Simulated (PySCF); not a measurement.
How methods differ on the ionisation energy of U⁸⁵⁺

U⁸⁵⁺ [He] 2s2 2p3 [2p1/2^2 2p3/2^1, M_J = 3/2] → U⁸⁶⁺ [He] 2s2 2p2 [2p1/2^2, M_J = 0], as a difference of total energies. Computed with PySCF 2.14 in an uncontracted even-tempered set (16 s from 84 bohr⁻², ratio 2.4; 13 p from 110 bohr⁻², ratio 2.4; 5 d from 360 bohr⁻², ratio 2.6; 4 f from 530 bohr⁻², ratio 2.6), with the two-component X2C-1e Hamiltonian. Correlated levels: nothing frozen; the 20 highest virtual spinors dropped. "Screened" scales the spin-orbit matrix elements by Boettger's factors to mimic the two-electron term; Breit and QED terms are absent.

```tsv
method	ionisation energy (eV)
GHF (spin-free)	27752.6
GMP2 (spin-free)	27753.1
GHF (screened spin-orbit)	26613.8
GMP2 (screened spin-orbit)	26614.4
```

For this ion Breit and QED terms and the two-electron picture change, all absent here, outweigh the correlation shift from GHF to GMP2.

The spin-free rows relax to the high-spin LS determinant and lack the spin-orbit shift.

The labels give the starting determinants; with spin-orbit coupling the two ends relaxed to ⟨J²⟩ = 3.75, ⟨L²⟩ = 2.66, ⟨S²⟩ = 1.46 and ⟨J²⟩ = 0.00, ⟨L²⟩ = 1.33, ⟨S²⟩ = 1.33.

For comparison: 26590 ± 220 eV (theoretical estimate listed by NIST; NIST Atomic Spectra Database, ionization energies).
